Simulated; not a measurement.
Consider the ligand exchange at a B–N bond: `BN(C)BC` + `O[Si](O)(O)O` → `BO[Si](O)(O)O` + `CBNC`.

Program: an electronic-structure code. Geometries: PBE0-D4/def2-TZVP. ΔE: electronic, gas phase. CCSD(T)/CBS adds triple-zeta CCSD(T) − MP2 to the extrapolated MP2 energy (def2 sets, frozen cores). This one scheme is used for every species. Functionals use def2-TZVPP. B3LYP here is the variant with VWN-RPA as its local correlation; programs differ in this. One conformer a species, not always the lowest.

```json
{"level": "B3LYP-D4", "ΔE (eV)": "-0.35"}
{"level": "r2SCAN", "ΔE (eV)": "-0.32"}
```

Task: What does CCSD(T)/CBS give? (Best estimate.)

Result: Computed: -0.27 eV. The listed levels differ from it by -0.08, -0.05 eV.

Largest T1 diagnostic among the species: 0.012.

In def2-TZVPP, CCSD(T) changes the Hartree–Fock value by +0.11 eV (the triples alone add +0.01 eV) and MP2 changes it by +0.15 eV.

CCSD(T)/CBS has its own doubt, a few kJ/mol and more with outer-core shells, so smaller differences from it don't rank the levels.

Wall times of runs on species here (9 to 14 atoms): PBE0-D4/def2-TZVPP single point (4 runs), 3.1 to 5 s each; PBE0-D4/def2-TZVP vibrational analysis (3 runs), 3 to 4.1 min each. They ran on 2 to 4 threads of Arm Neoverse V1 (where recorded). Some hosts were shared with other jobs. The program was a development build.
